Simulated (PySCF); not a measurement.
Magnetic shielding above rings: a mixed set.

NICS is the negative of the GIAO shielding at a point without a nucleus: at the ring centre (0) and 1 Å above and below it (1); zz is the component along the ring normal. Level: GIAO PBE0/pcSseg-1 (PySCF, non-relativistic, gas phase) on the GFN2-xTB geometries, one conformer each. Atom numbers follow the mapped SMILES.

Question: Order these rings by mean NICS(1)zz, lowest (most negative) first (ppm).
A. ring P3–C4–C5–C6–C9 in `[CH2:1]=[CH:2][P@@H+:3]1[CH2:4][CH2:5][C@H:6]([CH2:7][CH3:8])[CH2:9]1` (charge +1)
B. ring N2–C3–C4–N5–C6 in `[CH3:1][n:2]1[cH:3][cH:4][n:5][c:6]1[F:7]`
C. ring C4–C5–C6–C7–S9 in `[O:1]=[C:2]([O-:3])[c:4]1[cH:5][cH:6][c:7]([F:8])[s:9]1` (charge -1)
D. ring C2–C3–C7–C8–P9 in `[CH3:1][C:2]1=[C:3]([CH:4]([CH3:5])[CH3:6])[CH2:7][CH2:8][PH2+:9]1` (charge +1)
E. ring C2–S3–N4–N5–C6 in `[CH3:1][c:2]1[s:3][n:4][n:5][c:6]1[C:7]([F:8])([F:9])[F:10]`
F. ring C2–C3–C4–N5–N6–C7 in `[CH3:1][c:2]1[cH:3][cH:4][n:5][n:6][c:7]1[CH:8]1[CH2:9][CH2:10][CH2:11]1`
G. ring C3–C4–N6–C8–C9 in `[CH3:1][O:2][C:3]1=[C:4]([F:5])[N:6]([CH3:7])[CH2:8][CH2:9]1`

Answer: E (-29.5), F (-27.3), B (-26.0), C (-20.0), A (-6.3), D (-3.1), G (0.2).

| SMILES | ring | NICS(0) | NICS(1) | NICS(1)zz | HOMA | rms pucker (Å) | ring atoms with four or more neighbours |
| --- | --- | --- | --- | --- | --- | --- | --- |
| Cc1snnc1C(F)(F)F | 5-membered ring with 2 N and S; formal bonds all aromatic | -11.4 | -12.8 | -29.5 | – | 0.00 | 0 |
| Cc1ccnnc1C1CCC1 | 6-membered ring with 2 N; formal bonds all aromatic | -5.5 | -11.4 | -27.3 | 0.96 | 0.00 | 0 |
| Cn1ccnc1F | 5-membered ring with 2 N; formal bonds all aromatic | -13.3 | -9.9 | -26.0 | 0.88 | 0.00 | 0 |
| O=C([O-])c1ccc(F)s1 | 5-membered ring with S; formal bonds all aromatic | -12.3 | -9.6 | -20.0 | 0.75 | 0.00 | 0 |
| C=C[P@@H+]1CC[C@H](CC)C1 | 5-membered ring with P; formal bonds all single | -6.9 | -4.8 | -6.3 | – | 0.20 | 5 |
| CC1=C(C(C)C)CC[PH2+]1 | 5-membered ring with P; formal bonds 1 double, 4 single | -4.7 | -4.4 | -3.1 | – | 0.08 | 3 |
| COC1=C(F)N(C)CC1 | 5-membered ring with N; formal bonds 1 double, 4 single | -8.7 | -2.8 | 0.2 | – | 0.08 | 2 |

NICS(0) gives another order. The isotropic NICS(1) gives the same order. HOMA uses Krygowski's 1993 parameters; it is left out where a ring has a four-coordinate atom, a triple bond, no multiple bond or a kind of bond without parameters. NICS(1) and NICS(1)zz are means over the two faces.

Timing: 7 timed runs behind this (PBE0/pcSseg-1 NMR shielding; inputs of 11 to 25 atoms) took 9.7 s to 3.1 min of wall time each (median 51 s), on one thread of various Arm Neoverse and Intel Xeon processors (where recorded). Some hosts were shared with other jobs, which can slow a run.
